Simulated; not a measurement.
Values are calculated unless marked as measured or tabulated.
Problem. Mean orbital radii <r> (bohr) of the einsteinium ion Es3+, [Rn] 5f10, of relativity; Dirac values are averaged over j with weights 2j + 1. Spin-unpolarised spherical Kohn-Sham, BLYP, point nucleus unless stated (finite: rms radius 5.8505 fm), a radial shooting solver on a logarithmic mesh with Libxc functionals. A level marked "c x" has the speed of light scaled by that factor and shares open shells by 2j + 1; other Dirac levels either fill j = l - 1/2 first or share by 2j + 1.

shell       non-rel.
4s            0.3322
4p            0.3303
4d            0.3238
4f            0.3056
5s            0.6716
5p            0.6954
5d            0.7589
6s             1.503
6p             1.675
5f             1.015
6d (empty)     2.291
7s (empty)     3.399

Give the values at the level "Dirac, 2j+1 shares, finite nucleus".

Solution. 
shell       Dirac, 2j+1 shares, finite nucleus  change of magnitude (%)
4s                                      0.2839                   -14.53
4p                                      0.3065                    -7.22
4d                                      0.3199                    -1.22
4f                                      0.3106                    +1.65
5s                                      0.5784                   -13.87
5p                                      0.6499                    -6.54
5d                                      0.7579                    -0.13
6s                                       1.266                   -15.78
6p                                       1.565                    -6.60
5f                                       1.098                    +8.20
6d (empty)                               2.361                    +3.09
7s (empty)                               2.982                   -12.25

Timing: of two timed runs behind this, the shorter took 0.14 s of wall time and the longer 0.2 s, on one thread (processor not recorded).
